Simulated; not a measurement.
Results of a calculation; reference values are marked as such.
Sb II, configuration [Kr] 4d10 5s2 5p2. Level of theory: scalar-relativistic Kohn-Sham, PBE, spin-polarised, spherical densities, finite nucleus; open shells are filled with parallel spins first (spin-orbit coupling, left out, can overturn this in heavy ions); Fermi nuclear charge, rms radius 4.6802 fm (a radial shooting solver on a logarithmic mesh with Libxc functionals).

Local quantities along the radius. ELF = 1/(1 + alpha^2) is the electron localisation function; alpha = (tau - tau_W)/tau_unif compares the Pauli kinetic energy density with that of the uniform gas (summed over spins); 4 pi r^2 rho is in e/bohr; s = |grad rho|/(2 (3 pi^2)^(1/3) rho^(4/3)) is the reduced gradient; r v_xc is r times the local exchange-correlation potential of spin up (hartree bohr). tau is taken from the large components.

| r (bohr) | ELF | alpha | 4 pi r^2 rho | s | r v_xc |
|---|---|---|---|---|---|
| 0.002919 | 0.999 | 0.02684 | 10.13 | 0.5376 | -0.1692 |
| 0.003988 | 0.999 | 0.03089 | 16.21 | 0.5164 | -0.2072 |
| 0.005448 | 0.999 | 0.03800 | 24.92 | 0.5117 | -0.2544 |
| 0.007383 | 0.997 | 0.05044 | 35.97 | 0.5230 | -0.3086 |
| 0.01009 | 0.994 | 0.07512 | 48.80 | 0.5527 | -0.3704 |
| 0.01378 | 0.984 | 0.1285 | 60.19 | 0.6033 | -0.4326 |
| 0.01882 | 0.937 | 0.2588 | 65.84 | 0.6727 | -0.4859 |
| 0.02572 | 0.738 | 0.5955 | 63.43 | 0.7290 | -0.5213 |
| 0.03485 | 0.400 | 1.224 | 57.84 | 0.6575 | -0.5402 |
| 0.04762 | 0.339 | 1.396 | 60.07 | 0.3969 | -0.5882 |
| 0.06505 | 0.600 | 0.8172 | 74.79 | 0.2835 | -0.7425 |
| 0.08887 | 0.756 | 0.5688 | 84.77 | 0.3894 | -0.8726 |
| 0.1214 | 0.572 | 0.8652 | 72.33 | 0.5237 | -0.8938 |
| 0.1659 | 0.316 | 1.470 | 58.99 | 0.3635 | -0.8802 |
| 0.2248 | 0.590 | 0.8332 | 67.52 | 0.2227 | -1.093 |
| 0.3071 | 0.766 | 0.5531 | 63.62 | 0.4385 | -1.211 |
| 0.4195 | 0.401 | 1.222 | 33.12 | 0.7266 | -1.030 |
| 0.5732 | 0.278 | 1.613 | 21.82 | 0.2566 | -0.9884 |
| 0.783 | 0.753 | 0.5723 | 25.01 | 0.3209 | -1.250 |
| 1.07 | 0.653 | 0.7286 | 16.09 | 0.6427 | -1.180 |
| 1.45 | 0.322 | 1.450 | 6.703 | 0.8725 | -0.9688 |
| 1.981 | 0.388 | 1.257 | 3.150 | 0.8059 | -0.9280 |
| 2.706 | 0.705 | 0.6473 | 1.597 | 1.099 | -0.9079 |
| 3.697 | 0.578 | 0.8553 | 0.4907 | 2.126 | -0.6457 |
| 5.05 | 0.140 | 2.473 | 0.07197 | 5.011 | -0.4880 |
| 6.899 | 0.005 | 13.62 | 0.003996 | 16.46 | -0.2768 |

On this mesh the ELF has minima near r = 0.041, 0.17, 0.49, 1.7 bohr, which separate the shells, and maxima near 0.089 (0.76), 0.31 (0.77), 0.91 (0.75), 2.7 (0.70).

Self-consistent cycle (total energy in hartree, residual of the potential): 1: -6479.478264, 4e+00; 2: -6480.637444, 2e+00; 3: -6480.972753, 5e-01; 4: -6480.991162, 8e-02; 5: -6480.991766, 2e-02; 6: -6480.991882, 2e-03; 7: -6480.991849, 8e-04; 8: -6480.991848, 3e-04; 9: -6480.991849, 4e-06; 10: -6480.991849, 2e-05; 11: -6480.991849, 2e-05; 12: -6480.991849, 2e-07; 13: -6480.991849, 5e-08; 14: -6480.991849, 1e-09.

Cost: the run behind this took 0.32 s of wall time on one thread (processor not recorded).
